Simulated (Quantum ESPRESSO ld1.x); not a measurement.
All-electron atom: Cm2+ in [Rn] 5f8.

All-electron calculation, Dirac Kohn-Sham, PBEsol, spin-unpolarised, spherical densities, point nucleus; open shells are shared between the two j in proportion to 2j + 1. Program: ld1.x of Quantum ESPRESSO 7.5.

Energy parts (eV):
| part | energy |
|---|---|
| total | -853303 |
| kinetic | 1074529 |
| electron-nucleus | -2228957 |
| Hartree | 315028 |
| exchange-correlation | -13903 |

Orbitals (lengths in bohr, moments of r in powers of bohr; <r^-3> diverges for s and p1/2):
| orbital | occ. | eigenvalue (eV) | <r^4> | <1/r> | <r^-3> |
|---|---|---|---|---|---|
| 1s1/2 | 2 | -128612 | 1.550e-07 | 133.3 | - |
| 2s1/2 | 2 | -24424.0 | 0.00002059 | 34.00 | - |
| 2p1/2 | 2 | -23575.2 | 0.00001164 | 33.85 | - |
| 2p3/2 | 4 | -18832.9 | 0.00002370 | 23.94 | 41280 |
| 3s1/2 | 2 | -6257.60 | 0.0007316 | 12.29 | - |
| 3p1/2 | 2 | -5873.39 | 0.0006164 | 12.17 | - |
| 3p3/2 | 4 | -4768.37 | 0.001033 | 9.544 | 10430 |
| 3d3/2 | 4 | -4173.54 | 0.0006464 | 9.450 | 1865 |
| 3d5/2 | 6 | -3955.13 | 0.0007472 | 8.945 | 1398 |
| 4s1/2 | 2 | -1642.47 | 0.01454 | 5.271 | - |
| 4p1/2 | 2 | -1467.58 | 0.01466 | 5.152 | - |
| 4p3/2 | 4 | -1173.21 | 0.02330 | 4.249 | 2818 |
| 4d3/2 | 4 | -899.005 | 0.02382 | 4.074 | 477.3 |
| 4d5/2 | 6 | -845.738 | 0.02699 | 3.897 | 347.7 |
| 4f5/2 | 6 | -484.542 | 0.02670 | 3.647 | 88.17 |
| 4f7/2 | 8 | -470.160 | 0.02835 | 3.580 | 82.04 |
| 5s1/2 | 2 | -381.067 | 0.2482 | 2.370 | - |
| 5p1/2 | 2 | -311.051 | 0.2927 | 2.255 | - |
| 5p3/2 | 4 | -237.665 | 0.4716 | 1.913 | 698.8 |
| 5d3/2 | 4 | -135.909 | 0.7640 | 1.692 | 99.69 |
| 5d5/2 | 6 | -125.004 | 0.8811 | 1.623 | 71.34 |
| 5f5/2 | 3.42857 | -17.4493 | 8.526 | 1.077 | 8.576 |
| 5f7/2 | 4.57143 | -16.1313 | 10.16 | 1.043 | 7.678 |
| 6s1/2 | 2 | -66.2881 | 6.146 | 0.9867 | - |
| 6p1/2 | 2 | -45.9529 | 10.05 | 0.8712 | - |
| 6p3/2 | 4 | -34.4978 | 18.89 | 0.7257 | 102.4 |

The highest occupied level is 5f7/2 at -16.131 eV. The density falls to 0.001 e/bohr^3 at r = 3.67 bohr. For comparison, the ionisation energy in NIST's Atomic Spectra Database is 20.1 eV (semi-empirical). In exact Kohn-Sham theory the highest level is minus the ionisation energy, but local and semilocal functionals leave it too shallow, through self-interaction and a potential that decays too fast; potentials with the right tail come closer. Summed over all electrons, <r^2> = 55.58 bohr^2, which gives a Langevin (diamagnetic) susceptibility term of -44 x 10^-6 cm^3/mol.

Beside tabulated values, note that spin-unpolarised runs miss the spin-polarisation part of the exchange energy of open shells.

Timing: the calculation behind this needed 0.92 s on one thread (processor not recorded).
